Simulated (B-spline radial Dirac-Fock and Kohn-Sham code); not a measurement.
## Radiative decay of the 2p3/2 hole in Cf⁺

System: californium as Cf⁺, configuration 1s2 2s2 2p6 3s2 3p6 3d10 4s2 4p6 4d10 4f14 5s2 5p6 5d10 5f10 6s2 6p6 7s1.

The computed values come from a B-spline atomic structure program: independent-particle radiative and Coulomb Auger rates from relativistic LDA hole-state orbitals, with Dirac-Fock energies.

```
 line  multipole  energy (eV)  width (meV)  share (%)
L3-M1         E1      13137.2          238       4.95
L3-M2         E2      13551.3         3.16     0.0657
L3-M3         E2      14779.6         2.90     0.0604
L3-M4         E1      15419.6          363       7.55
L3-M5         E1      15656.4         3180       66.3
L3-N1         E1      18084.8         61.6       1.28
L3-N4         E1      18909.7         74.4       1.55
L3-N5         E1      18969.5          689       14.3
L3-N6         E2      19367.5         1.23     0.0255
L3-N7         E2      19383.3         6.71      0.140
L3-O1         E1      19484.0         16.7      0.348
L3-O4         E1      19764.4         15.5      0.323
L3-O5         E1      19776.9          143       2.98
L3-P1         E1            –         3.36     0.0699
```

The listed lines hold 99.9 % of the radiative rate. A dash stands for an energy that rests on an unreliable hole state. The radiative width is 4.81 eV in the length form and 4.88 eV in the velocity form; the two differ because the transition energies are not eigenvalue differences of the potential that gave the orbitals.
